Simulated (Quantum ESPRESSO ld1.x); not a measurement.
Input (ld1.x (Quantum ESPRESSO 7.5)):

```
 &input
    atom='Ac',
    iswitch=1,
    rel=2,
    dft='PZ',
    config='[Hg] 6p5.75 5f0.25 7s0 6d0 7p0 6f0',
    rel_dist='energy',
    verbosity='high',
    lsmall=.true.,
    prefix='ld1',
    max_out_wfc=37,
    file_charge='ld1.rho',
 /
```

Command: `OMP_NUM_THREADS=1 ld1.x < ld1.in > ld1.out`

It prints (banner and zero overlaps left out):

```
     Program LD1 v.7.5 starts

     --------------------------- All-electron run ----------------------------

     dirac relativistic calculation

     atomic number is 89.00
     dft =PZ   lsd =0 sic =0 latt =0  beta=0.20 tr2=1.0E-14
     Exchange-correlation= PZ
                           (   1   1   0   0   0   0   0)
     mesh =2137 r(mesh) =  99.42103 a.u. xmin = -8.00 dx = 0.00800
     1 Ry =  13.60569312 eV, c = 137.03599908

     n l j   nl                  e(Ry)          e(Ha)          e(eV)
     Spin orbit split results
     1 0 0.5 1S 1( 2.00)   -7852.065619889   -3926.032809944-106832.7952058
     2 0 0.5 2S 1( 2.00)   -1449.376223053    -724.688111526 -19719.7681106
     2 1 0.5 2P 1( 2.00)   -1396.232051990    -698.116025995 -18996.7048279
     2 1 1.5 2P 1( 4.00)   -1157.503256503    -578.751628251 -15748.6340968
     3 0 0.5 3S 1( 2.00)    -362.500054027    -181.250027013  -4932.0644922
     3 1 0.5 3P 1( 2.00)    -338.375232828    -169.187616414  -4603.8295783
     3 1 1.5 3P 1( 4.00)    -283.870265420    -141.935132710  -3862.2517181
     4 0 0.5 4S 1( 2.00)     -91.173701445     -45.586850722  -1240.4814027
     4 1 0.5 4P 1( 2.00)     -80.433284879     -40.216642439  -1094.3505909
     4 1 1.5 4P 1( 4.00)     -66.451375816     -33.225687908   -904.1170270
     3 2 1.5 3D 1( 4.00)    -245.166939409    -122.583469705  -3335.6661415
     3 2 2.5 3D 1( 6.00)    -233.919527233    -116.959763617  -3182.6373030
     5 0 0.5 5S 1( 2.00)     -20.812596237     -10.406298119   -283.1697975
     5 1 0.5 5P 1( 2.00)     -16.762643837      -8.381321919   -228.0673880
     5 1 1.5 5P 1( 4.00)     -13.603893697      -6.801946848   -185.0904029
     4 2 1.5 4D 1( 4.00)     -49.198089393     -24.599044696   -669.3741065
     4 2 2.5 4D 1( 6.00)     -46.606891471     -23.303445735   -634.1190628
     6 0 0.5 6S 1( 2.00)      -4.555212832      -2.277606416    -61.9768279
     5 2 1.5 5D 1( 4.00)      -7.713016836      -3.856508418   -104.9409401
     5 2 2.5 5D 1( 6.00)      -7.256922622      -3.628461311    -98.7354622
     4 3 2.5 4F 1( 6.00)     -23.972276776     -11.986138388   -326.1594413
     4 3 3.5 4F 1( 8.00)     -23.319544449     -11.659772224   -317.2785655
     6 1 0.5 6P 1( 2.00)      -3.416786003      -1.708393001    -46.4877418
     6 1 1.5 6P 1( 3.75)      -2.895425470      -1.447712735    -39.3942704
     5 3 2.5 5F 1( 0.25)      -1.549831521      -0.774915761    -21.0865321
     5 3 3.5 5F 1( 0.00)      -1.512080425      -0.756040213    -20.5729022
     7 0 0.5 7S 1( 0.00)      -1.501263923      -0.750631962    -20.4257362
     6 2 1.5 6D 1( 0.00)      -1.571414033      -0.785707016    -21.3801771
     6 2 2.5 6D 1( 0.00)      -1.521744835      -0.760872417    -20.7043932
     7 1 0.5 7P 1( 0.00)      -1.187347366      -0.593673683    -16.1546839
     7 1 1.5 7P 1( 0.00)      -1.070301894      -0.535150947    -14.5621991
     6 3 2.5 6F 1( 0.00)      -0.618226578      -0.309113289     -8.4114011
     6 3 3.5 6F 1( 0.00)      -0.613181993      -0.306590997     -8.3427660
     Averaged results
     1 0     1S 1( 2.00)   -7852.065619889   -3926.032809944-106832.7952058
     2 0     2S 1( 2.00)   -1449.376223053    -724.688111526 -19719.7681106
     2 1     2P 1( 6.00)   -1237.079521665    -618.539760833 -16831.3243405
     3 0     3S 1( 2.00)    -362.500054027    -181.250027013  -4932.0644922
     3 1     3P 1( 6.00)    -302.038587890    -151.019293945  -4109.4443381
     4 0     4S 1( 2.00)     -91.173701445     -45.586850722  -1240.4814027
     4 1     4P 1( 6.00)     -71.112012170     -35.556006085   -967.5282149
     3 2     3D 1(10.00)    -238.418492104    -119.209246052  -3243.8488384
     5 0     5S 1( 2.00)     -20.812596237     -10.406298119   -283.1697975
     5 1     5P 1( 6.00)     -14.656810410      -7.328405205   -199.4160646
     4 2     4D 1(10.00)     -47.643370639     -23.821685320   -648.2210803
     6 0     6S 1( 2.00)      -4.555212832      -2.277606416    -61.9768279
     5 2     5D 1(10.00)      -7.439360307      -3.719680154   -101.2176534
     4 3     4F 1(14.00)     -23.599286875     -11.799643437   -321.0846551
     6 1     6P 1( 5.75)      -3.069212314      -1.534606157    -41.7587609
     5 3     5F 1( 0.25)      -1.528259466      -0.764129733    -20.7930293
     7 0     7S 1( 0.00)      -1.501263923      -0.750631962    -20.4257362
     6 2     6D 1( 0.00)      -1.541612514      -0.770806257    -20.9747068
     7 1     7P 1( 0.00)      -1.109317052      -0.554658526    -15.0930274
     6 3     6F 1( 0.00)      -0.615343958      -0.307671979     -8.3721811

     final scf error:  3.0E-15 reached in  29 iterations

     Etot =  -51542.908107 Ry,  -25771.454054 Ha, -701276.990372 eV

     Ekin =   62151.182928 Ry,   31075.591464 Ha,  845609.922155 eV
     Encl = -132056.381366 Ry,  -66028.190683 Ha,-1796718.599796 eV
     Eh   =   19235.681655 Ry,    9617.840827 Ha,  261714.781609 eV
     Exc  =    -873.391325 Ry,    -436.695662 Ha,  -11883.094339 eV

     normalization and overlap integrals

     s(1S/1S) =  1.000000  <r> =   0.0143  <r2> =    0.0003  r(max) =   0.0086
     LC norm =  0.88197130 + SC norm =  0.11802870 =  1.00000000
     s(2S/2S) =  1.000000  <r> =   0.0594  <r2> =    0.0043  r(max) =   0.0510
     LC norm =  0.97237304 + SC norm =  0.02762696 =  1.00000000
     s(2P/2P) =  1.000000  <r> =   0.0483  <r2> =    0.0030  r(max) =   0.0373
     LC norm =  0.97225911 + SC norm =  0.02774089 =  1.00000000
     s(2P/2P) =  1.000000  <r> =   0.0582  <r2> =    0.0041  r(max) =   0.0452
     LC norm =  0.97624885 + SC norm =  0.02375115 =  1.00000000
     s(3S/3S) =  1.000000  <r> =   0.1547  <r2> =    0.0275  r(max) =   0.1442
     LC norm =  0.99057353 + SC norm =  0.00942647 =  1.00000000
     s(3P/3P) =  1.000000  <r> =   0.1456  <r2> =    0.0248  r(max) =   0.1331
     LC norm =  0.99062002 + SC norm =  0.00937998 =  1.00000000
     s(3P/3P) =  1.000000  <r> =   0.1633  <r2> =    0.0310  r(max) =   0.1501
     LC norm =  0.99179279 + SC norm =  0.00820721 =  1.00000000
     s(4S/4S) =  1.000000  <r> =   0.3377  <r2> =    0.1289  r(max) =   0.3209
     LC norm =  0.99662624 + SC norm =  0.00337376 =  1.00000000
     s(4P/4P) =  1.000000  <r> =   0.3366  <r2> =    0.1291  r(max) =   0.3183
     LC norm =  0.99672534 + SC norm =  0.00327466 =  1.00000000
     s(4P/4P) =  1.000000  <r> =   0.3727  <r2> =    0.1578  r(max) =   0.3504
     LC norm =  0.99718242 + SC norm =  0.00281758 =  1.00000000
     s(3D/3D) =  1.000000  <r> =   0.1411  <r2> =    0.0234  r(max) =   0.1162
     LC norm =  0.99189656 + SC norm =  0.00810344 =  1.00000000
     s(3D/3D) =  1.000000  <r> =   0.1464  <r2> =    0.0250  r(max) =   0.1209
     LC norm =  0.99219562 + SC norm =  0.00780438 =  1.00000000
     s(5S/5S) =  1.000000  <r> =   0.7143  <r2> =    0.5707  r(max) =   0.6753
     LC norm =  0.99895706 + SC norm =  0.00104294 =  1.00000000
     s(5P/5P) =  1.000000  <r> =   0.7473  <r2> =    0.6276  r(max) =   0.6972
     LC norm =  0.99904886 + SC norm =  0.00095114 =  1.00000000
     s(5P/5P) =  1.000000  <r> =   0.8282  <r2> =    0.7704  r(max) =   0.7675
     LC norm =  0.99920056 + SC norm =  0.00079944 =  1.00000000
     s(4D/4D) =  1.000000  <r> =   0.3712  <r2> =    0.1589  r(max) =   0.3394
     LC norm =  0.99738644 + SC norm =  0.00261356 =  1.00000000
     s(4D/4D) =  1.000000  <r> =   0.3822  <r2> =    0.1682  r(max) =   0.3504
     LC norm =  0.99749879 + SC norm =  0.00250121 =  1.00000000
     s(6S/6S) =  1.000000  <r> =   1.5910  <r2> =    2.8234  r(max) =   1.4555
     LC norm =  0.99975311 + SC norm =  0.00024689 =  1.00000000
     s(5D/5D) =  1.000000  <r> =   0.9451  <r2> =    1.0162  r(max) =   0.8448
     LC norm =  0.99938729 + SC norm =  0.00061271 =  1.00000000
     s(5D/5D) =  1.000000  <r> =   0.9749  <r2> =    1.0814  r(max) =   0.8723
     LC norm =  0.99942034 + SC norm =  0.00057966 =  1.00000000
     s(4F/4F) =  1.000000  <r> =   0.3761  <r2> =    0.1666  r(max) =   0.3010
     LC norm =  0.99784255 + SC norm =  0.00215745 =  1.00000000
     s(4F/4F) =  1.000000  <r> =   0.3817  <r2> =    0.1714  r(max) =   0.3034
     LC norm =  0.99788811 + SC norm =  0.00211189 =  1.00000000
     s(6P/6P) =  1.000000  <r> =   1.7783  <r2> =    3.5407  r(max) =   1.6022
     LC norm =  0.99980296 + SC norm =  0.00019704 =  1.00000000
     s(6P/6P) =  1.000000  <r> =   1.9882  <r2> =    4.4204  r(max) =   1.7921
     LC norm =  0.99984106 + SC norm =  0.00015894 =  1.00000000
     s(5F/5F) =  1.000000  <r> =   1.6906  <r2> =    3.4793  r(max) =   1.2304
     LC norm =  0.99978928 + SC norm =  0.00021072 =  1.00000000
     s(5F/5F) =  1.000000  <r> =   1.7290  <r2> =    3.6391  r(max) =   1.2603
     LC norm =  0.99979828 + SC norm =  0.00020172 =  1.00000000
     s(7S/7S) =  1.000000  <r> =   3.4460  <r2> =   13.1701  r(max) =   3.2393
     LC norm =  0.99993779 + SC norm =  0.00006221 =  1.00000000
     s(6D/6D) =  1.000000  <r> =   2.6817  <r2> =    8.0940  r(max) =   2.3522
     LC norm =  0.99991324 + SC norm =  0.00008676 =  1.00000000
     s(6D/6D) =  1.000000  <r> =   2.7580  <r2> =    8.5543  r(max) =   2.4287
     LC norm =  0.99991750 + SC norm =  0.00008250 =  1.00000000
     s(7P/7P) =  1.000000  <r> =   3.9365  <r2> =   17.2370  r(max) =   3.7112
     LC norm =  0.99995004 + SC norm =  0.00004996 =  1.00000000
     s(7P/7P) =  1.000000  <r> =   4.2984  <r2> =   20.5578  r(max) =   4.0526
     LC norm =  0.99995650 + SC norm =  0.00004350 =  1.00000000
     s(6F/6F) =  1.000000  <r> =   5.3586  <r2> =   32.6415  r(max) =   4.8713
     LC norm =  0.99996689 + SC norm =  0.00003311 =  1.00000000
     s(6F/6F) =  1.000000  <r> =   5.4131  <r2> =   33.3224  r(max) =   4.9104
     LC norm =  0.99996712 + SC norm =  0.00003288 =  1.00000000

     LC charge = 85.31400080 + SC charge =  0.68599920 = 86.00000000

     ------------------------ End of All-electron run ------------------------
```

Run on one thread of a shared host, so times are rough (Intel(R) Xeon(R) Processor @ 2.60GHz): 0.75 s of CPU time, 2.2 s wall, 29 iterations on 2137 mesh points.
